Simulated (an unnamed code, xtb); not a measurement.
Pulling on the C3–H4 bond in CH4Cd (SMILES [CH3][CdH]) (multiplicity 1 held, fragments rigid). Energies count from the point at 1.090 Å.
Geometry at that point (charge 0, multiplicity 1):
```xyz
6

Cd    -0.28069    -0.15103    -0.04142
H     -1.74995    -0.94161    -0.25822
C      1.58135     0.85090     0.23335
H      2.03124     0.55928     1.18282
H      1.43289     1.93112     0.23533
H      2.27073     0.59541    -0.57191
```

```json
[
 {"level": "GFN2-xTB", "energy at R = 3.489 Å (kcal/mol)": "123.65", "cost": "-"},
 {"level": "R-HF/def2-SVP", "energy at R = 3.489 Å (kcal/mol)": "178.53", "cost": "-"},
 {"level": "U-HF/def2-SVP", "energy at R = 3.489 Å (kcal/mol)": "87.95", "cost": "-"},
 {"level": "R-MP2/def2-SVP", "energy at R = 3.489 Å (kcal/mol)": "152.27", "cost": "-"},
 {"level": "U-MP2/def2-SVP", "energy at R = 3.489 Å (kcal/mol)": "110.77", "cost": "-"},
 {"level": "R-SCS-MP2/def2-SVP", "energy at R = 3.489 Å (kcal/mol)": "145.30", "cost": "-"},
 {"level": "U-SCS-MP2/def2-SVP", "energy at R = 3.489 Å (kcal/mol)": "111.46", "cost": "-"},
 {"level": "R-CCSD/def2-SVP", "energy at R = 3.489 Å (kcal/mol)": "122.33", "cost": "-"},
 {"level": "U-CCSD/def2-SVP", "energy at R = 3.489 Å (kcal/mol)": "110.13", "cost": "-"},
 {"level": "R-CCSD(T)/def2-SVP", "energy at R = 3.489 Å (kcal/mol)": "93.98", "cost": "-"},
 {"level": "U-CCSD(T)/def2-SVP", "energy at R = 3.489 Å (kcal/mol)": "110.82", "cost": "-"},
 {"level": "CASSCF(2,2)/def2-SVP", "energy at R = 3.489 Å (kcal/mol)": "98.92", "cost": "-"},
 {"level": "SC-NEVPT2 on CASSCF(2,2)/def2-SVP", "energy at R = 3.489 Å (kcal/mol)": "109.40", "cost": "×1"},
 {"level": "FIC-NEVPT4(SD) on CASSCF(2,2)/def2-SVP", "energy at R = 3.489 Å (kcal/mol)": "109.77", "cost": "×1"},
 {"level": "FIC-MRCISD on CASSCF(2,2)/def2-SVP", "energy at R = 3.489 Å (kcal/mol)": "108.54", "cost": "-"},
 {"level": "FIC-MRCISD+Q on CASSCF(2,2)/def2-SVP", "energy at R = 3.489 Å (kcal/mol)": "109.94", "cost": "×1"}
]
```

The rows run from 87.95 (U-HF/def2-SVP) to 178.53 kcal/mol (R-HF/def2-SVP). In def2-SVP the value moves U-HF 87.95, U-MP2 110.77, U-CCSD 110.13, U-CCSD(T) 110.82, a shift of 22.87 from U-HF to U-CCSD(T). At this distance R-CCSD (122.33) ends too high and R-CCSD(T) (93.98) too low, against 108.54 to 109.94 kcal/mol from the NEVPT and MRCI rows: this is a failure of coupled cluster on a closed-shell reference for a broken bond, and neither value is the bond's true energy.

Restricted levels (R-, RO-) in cc, def2 and unpolarised 6-31G sets keep to the state of the molecule at rest. Unrestricted levels (U-) break spin symmetry where that is lower. Active spaces are followed from a long bond inwards. Curves can end on different states.

Cores are frozen in the correlated methods.

Doubts at one or more of the structures used: a restricted determinant that unrestricted orbitals would lower (R-HF/def2-SVP, R-MP2/def2-SVP, R-SCS-MP2/def2-SVP, R-CCSD/def2-SVP, R-CCSD(T)/def2-SVP); a spin-contaminated determinant (U-HF/def2-SVP, U-MP2/def2-SVP, U-SCS-MP2/def2-SVP, U-CCSD/def2-SVP, U-CCSD(T)/def2-SVP); other coupled-cluster roots lie near (R-CCSD/def2-SVP, R-CCSD(T)/def2-SVP); T1 above 0.05 (R-CCSD/def2-SVP, R-CCSD(T)/def2-SVP).

Codes used: unnamed code (Gaussian basis) for Hartree–Fock, density functionals and correlated methods; xtb for the GFN methods. Values without a source in brackets are computed. In def2 rows elements past Kr take small-core potentials, without spin–orbit coupling. The GFN methods have no spin term and hold the electronic entropy of 300 K.

Costs are rough ratios of core time to FIC-NEVPT4(SD) on CASSCF(2,2)/def2-SVP (about 2.4 s over the structures, on one shared machine); a dash marks a level with no comparable run of its own.

The unnamed code is a program for electronic structure.
